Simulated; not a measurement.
Values are calculated unless marked as measured or tabulated.
Q: Lr II, 102 electrons, occupied as [Rn] 5f14 7s2. Level of theory: scalar-relativistic Kohn-Sham, PBEsol, spin-unpolarised, spherical densities, point nucleus (a radial shooting solver on a logarithmic mesh with Libxc functionals). Some entries of the table are withheld. Estimate them.

| orbital | occ. | eigenvalue (hartree) | <r^2> (bohr^2) |
|---|---|---|---|
| 1s | 2 | -5670.808 | 0.0001856 |
| 2s | 2 | (1) | 0.002733 |
| 2p | 6 | -875.7969 | 0.002641 |
| 3s | 2 | -290.0528 | 0.01761 |
| 3p | 6 | -226.8166 | 0.02000 |
| 3d | 10 | -182.0733 | 0.01686 |
| 4s | 2 | -78.74964 | 0.07947 |
| 4p | 6 | -58.24061 | 0.09664 |
| 4d | 10 | -41.19095 | (2) |
| 4f | 14 | (3) | 0.09726 |
| 5s | 2 | -18.65903 | 0.3190 |
| 5p | 6 | -12.02423 | 0.4182 |
| 5d | 10 | -6.09824 | 0.5597 |
| 6s | 2 | -2.91039 | 1.529 |
| 6p | 6 | -1.39003 | (4) |
| 5f | 14 | (5) | (6) |
| 7s | 2 | -0.42337 | 11.21 |

A: 
(1) 2s eigenvalue (hartree): -1109.786
(2) 4d <r^2> (bohr^2): 0.1043
(3) 4f eigenvalue (hartree): -24.28031
(4) 6p <r^2> (bohr^2): 2.546
(5) 5f eigenvalue (hartree): -0.72579
(6) 5f <r^2> (bohr^2): 1.195

Run time: the calculation behind this took 0.31 s on one thread (processor not recorded).
